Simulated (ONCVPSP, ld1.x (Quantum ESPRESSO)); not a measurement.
**Hardness and transferability of assorted potentials**

Generated with ld1.x 7.5 (TM, RRKJ, ultrasoft, PAW), atompaw 4.2 or ONCVPSP 4.0.1. The cutoff is in Ry: for ld1.x and atompaw files where the sum of valence levels is converged to 10 mRy in a Bessel basis, for ONCV files where the hardest occupied wave has 1 mHa per electron of residual kinetic energy. The error is the largest all-electron minus pseudo excitation energy over each file’s own test configurations (ionisations up to +4, promotions, holes and added fractions of an electron), all of which were solved. The labels leave out finer settings (local radius, basis sizes, second energies), which also bear on the numbers. Spin-polarised tests are not counted. The rows are a selection from randomly drawn settings: files with unsolved tests, undetermined cutoffs or missed reference levels are left out.

A true bound ghost makes a file unfit for plane-wave use even where its test errors are small: the radial tests pick states by their node count and pass the ghost by.

```tsv
element	potential	cutoff (Ry)	largest error (meV)	bound ghosts
B	ONCV, PBEsol, non-relativistic, rc 1.45/2.50/2.50 (spd), local smoothed, core correction yes, reference 2s2 2p0.75, qcut 5.7/6.5/3.3, projectors 2/2/3	23	+85	none
Mn	ONCV, PBE, fully relativistic, rc 2.60/2.50/1.45/2.35 (spdf), local smoothed, core correction no, reference 3d5 4s2, qcut 2.7/2.7/10.5/5.5, projectors 2/2/2/1	85	+124	none
Sn	ONCV, PBE, scalar-relativistic, rc 1.05/1.30/1.40 (spd), local smoothed, core correction yes, reference 4s2 4p6 4d10 5s2 5p2, qcut 9.2/11/12.3, projectors 3/2/2	94	-9.7	none
I	ONCV, PBE, scalar-relativistic, rc 0.95/1.30/1.45 (spd), local smoothed, core correction yes, reference 4s2 4p6 4d10 5s2 5p5, qcut 10.8/12.6/9, projectors 2/2/2	108	-17	none
Hf	ONCV, revPBE, fully relativistic, rc 1.70/1.45/2.70/2.45 (spdf), local smoothed, core correction yes, reference 5s2 5p6 5d2, qcut 7.6/5.3/6.7/4.5, projectors 2/2/2/1	206	-125	none
Np	TM, PW91, scalar-relativistic, rc 1.60/2.70/2.25/1.60 (spdf), local s, core correction yes, reference 5f4 6s2 6p6 6d1 7s0 7p0	100	+259	none
```

Problem. Fill in the row for Ar: ONCV, PBE, scalar-relativistic, rc 1.15/1.05/1.25 (spd), local smoothed, core correction yes, reference 3s2 3p6, qcut 6.4/8.1/8.7, projectors 2/3/1.

Solution. cutoff 126 Ry, largest error +39 meV, bound ghosts: p.

Timing: 7 timed runs behind this took 4.8 to 9.7 s of wall time each (median 5.9 s), on one thread (processor not recorded).
